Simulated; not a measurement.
Reactions of `O=CBBr`.

Isolated molecules relaxed with PBE0-D4/def2-TZVP; ΔE leaves out vibrations. CCSD(T)/CBS adds triple-zeta CCSD(T) − MP2 to the extrapolated MP2 energy (def2 sets, frozen cores). This one scheme is used for every species. Double bonds are as drawn, so ΔE can hold a change between cis and trans. def2 core potentials past Kr. For Br, In, Te outer-core shells are correlated without core-valence functions, which leaves a few kJ/mol of doubt a bond. Scalar relativity is left out up to krypton. Each species was taken in one conformer, which may not be the lowest.

(1) Order these by ΔE at CCSD(T)/CBS, lowest first. (Estimate.)
A. `O=CBBr` + `[TeH][SiH]1CO1` → `O=CB[TeH]` + `Br[SiH]1CO1`
B. `O=CBBr` + `F/C=C/F` → `O=C/C(F)=C/F` + `BBr`
C. `O=CBBr` + HBr → `BrBBr` + `C=O`
D. `O=CBBr` → `BrC1BO1`
E. `O=CBBr` + H₂ → `BC=O` + HBr
F. `O=CBBr` + `CC(F)(Cl)Cl` → `CBC=O` + `FC(Cl)(Cl)Br`
G. `O=CBBr` + `[CH3][InH][O][SiH3]` → `O=CBO[SiH3]` + `[CH3][InH][Br]`
H. `O=CBBr` + `O[SiH3]` → `O=CBO[SiH3]` + HBr

Largest T1 diagnostic: 0.021, for `BC=O`.

Results:

(1) G (-35.2 kcal/mol), C (-21.1 kcal/mol), H (-14.6 kcal/mol), A (-6.7 kcal/mol), B (-3.1 kcal/mol), D (+9.0 kcal/mol), E (+16.7 kcal/mol), F (+34.8 kcal/mol).

Wall times of runs on species here: PBE0-D4/def2-TZVP vibrational analysis (18 runs), 0.15 s to 5.1 min each. They ran on 2 to 4 threads of various AMD EPYC, Arm Neoverse and Intel Xeon processors (where recorded), plus one NVIDIA H100 GPU for one of the runs. Some shared hosts and GPUs; development build.
